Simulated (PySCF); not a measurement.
**Electron correlation in Ge (germanium, neutral)**

[Ar] 3d10 4s1 4p3, high-spin 5S determinant (an excited configuration). Computed with PySCF 2.14 in dyall-v2z, with the non-relativistic Hamiltonian (point nucleus). Frozen: [Ar] 3d10; 4 electrons correlated; the 34 highest virtual orbitals of each spin left out.

| level | correlation energy (mhartree) |
| --- | --- |
| CCSD | -20.25 |
| (T) | -0.09 |
| CCSD(T) | -20.34 |

Diagnostics: T1 = 0.0019, D1 = 0.0052, largest double amplitude 0.054.

**Question.** Is a single reference adequate?

**Answer.** Yes, within this model without spin-orbit coupling: T1 lies below 0.03 and no double amplitude reaches 0.07.
